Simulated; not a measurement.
A set of 12 reactions (redistribution), with CCSD(T)/CBS values in kJ/mol:

| reaction | ΔE |
| --- | --- |
| `[F][Sn]([F])([F])[Cl]` + `[SiH3][AlH][Cl]` → `[F][Sn]([F])([F])[SiH3]` + `[Cl][AlH][Cl]` | -141.6 |
| `ClB1CC1` + `[CH3][Ga]([OH])[OH]` → `CB1CC1` + `[OH][Ga]([OH])[Cl]` | -33.2 |
| `CC[SiH]([SiH3])Cl` + `BOCF` → `F[SiH]([SiH3])Cl` + `BOCCC` | -167.1 |
| `CB(F)[SeH]` + `FBBCl` → `FB[SeH]` + `CB(F)BCl` | -4.0 |
| `[CH3][SnH2][Cl]` + `[NH2][Zr]([F])([Cl])[Cl]` → `[CH3][SnH2][F]` + `[NH2][Zr]([Cl])([Cl])[Cl]` | 50.4 |
| `C[SiH]1[AlH][SiH2]1` + `BB(C)C[SiH3]` → `[SiH3]C[SiH]1[AlH][SiH2]1` + `BB(C)C` | 5.0 |
| `[AlH2][CH2][InH2]` + `C[SiH2]N[SiH2]O` → `O[SiH2]N[SiH2][AlH2]` + `C[CH2][InH2]` | 95.1 |
| `[F][Sn]([F])([F])[Cl]` + `O[SiH](O)CF` → `[F][Sn]([F])([F])[F]` + `O[SiH](O)CCl` | -3.6 |
| `BB1CN1` + `BC(=C)Br` → `BrB1CN1` + `BC(B)=C` | -129.9 |
| `[NH2][AlH][Cl]` + `O[SiH2][SiH2][SiH2]F` → `O[SiH2][AlH][Cl]` + `N[SiH2][SiH2]F` | 72.0 |
| `CB(O)Br` + `[F][Ti]([SH])([Cl])[Cl]` → `CB(S)Br` + `[OH][Ti]([F])([Cl])[Cl]` | 26.8 |
| `[F][Sn]([F])([F])[Cl]` + `CO[SiH](F)[SiH3]` → `C[O][Sn]([F])([F])[F]` + `F[SiH]([SiH3])Cl` | 63.2 |

Calculated with an electronic-structure code (gas phase, PBE0-D4/def2-TZVP geometries, no zero-point term in ΔE). CBS: MP2 limit from def2 TZ/QZ plus the TZ coupled-cluster correction, frozen cores. This one scheme is used for every species. DFT in def2-TZVPP. B3LYP here is the variant with VWN-RPA as its local correlation; programs differ in this. def2 core potentials past Kr. For Br, Ga, In, Se, Sn, Ti, Zr outer-core shells are correlated without core-valence functions, which leaves a few kJ/mol of doubt a bond. Scalar relativity is left out up to krypton. One conformer a species, not always the lowest.

Question: Give the mean, mean absolute and largest difference (level minus CCSD(T)/CBS, kJ/mol) for: PBE-D4, r2SCAN-D4, PBE0-D4, B3LYP-D4, ωB97X-V, r2SCAN, PBE0, HF/def2-TZVPP, MP2/def2-TZVPP, CCSD(T)/def2-TZVPP, HF/def2-QZVPP, SCS-MP2/def2-QZVPP, HF/CBS(def2), MP2/CBS(def2). (Estimate.)

Answer: The calculation gave: 
```json
{"level": "PBE-D4", "mean": "2.5", "mean absolute": "7.1", "largest": "21.2"}
{"level": "r2SCAN-D4", "mean": "2.2", "mean absolute": "3.7", "largest": "13.4"}
{"level": "PBE0-D4", "mean": "1.7", "mean absolute": "5.7", "largest": "14.9"}
{"level": "B3LYP-D4", "mean": "1.6", "mean absolute": "4.4", "largest": "10.4"}
{"level": "ωB97X-V", "mean": "0.6", "mean absolute": "5.0", "largest": "-9.4"}
{"level": "r2SCAN", "mean": "2.2", "mean absolute": "3.6", "largest": "13.5"}
{"level": "PBE0", "mean": "1.6", "mean absolute": "5.7", "largest": "-12.0"}
{"level": "HF/def2-TZVPP", "mean": "-1.4", "mean absolute": "8.8", "largest": "-27.8"}
{"level": "MP2/def2-TZVPP", "mean": "-0.4", "mean absolute": "3.2", "largest": "8.7"}
{"level": "CCSD(T)/def2-TZVPP", "mean": "0.7", "mean absolute": "2.0", "largest": "4.8"}
{"level": "HF/def2-QZVPP", "mean": "-1.5", "mean absolute": "8.9", "largest": "-28.0"}
{"level": "SCS-MP2/def2-QZVPP", "mean": "-1.1", "mean absolute": "2.4", "largest": "-5.6"}
{"level": "HF/CBS(def2)", "mean": "-1.5", "mean absolute": "8.9", "largest": "-28.0"}
{"level": "MP2/CBS(def2)", "mean": "-1.0", "mean absolute": "4.5", "largest": "11.3"}
```

The largest T1 diagnostic in the set is 0.026, for `[F][Ti]([SH])([Cl])[Cl]` (customary mark 0.02).

CCSD(T)/CBS is a level of theory with its own doubt, and the functionals carry their triple-zeta basis error, so these figures describe this set and don't rank the functionals.

Wall-clock times of runs on species here (4 to 15 atoms): PBE-D4/def2-TZVPP single point (45 runs), 0.7 to 13 s each on 2 to 4 threads, plus one NVIDIA H100 GPU for 2 of the runs; B3LYP-D4/def2-TZVPP single point (45 runs), 1 to 27 s each on 2 to 4 threads, plus one NVIDIA H100 GPU for 2 of the runs; wB97X-V/def2-TZVPP single point (45 runs), 2 to 26 s each on 2 to 4 threads, plus one NVIDIA H100 GPU for 2 of the runs; MP2/def2-QZVPP single point (42 runs), 3.5 to 53 s each on 2 to 4 threads, plus one NVIDIA H100 GPU for 2 of the runs; PBE0-D4/def2-TZVP relaxation (45 runs), 3.3 s to 5.4 min each on 2 to 4 threads, plus one NVIDIA H100 GPU for 3 of the runs; PBE0-D4/def2-TZVP vibrational analysis (36 runs), 11 s to 5.7 min each on 2 to 4 threads, plus one NVIDIA H100 GPU for one of the runs. They ran on various AMD EPYC, Arm Neoverse and Intel Xeon processors (where recorded). Some hosts and some GPUs were shared, and the program was a development build.
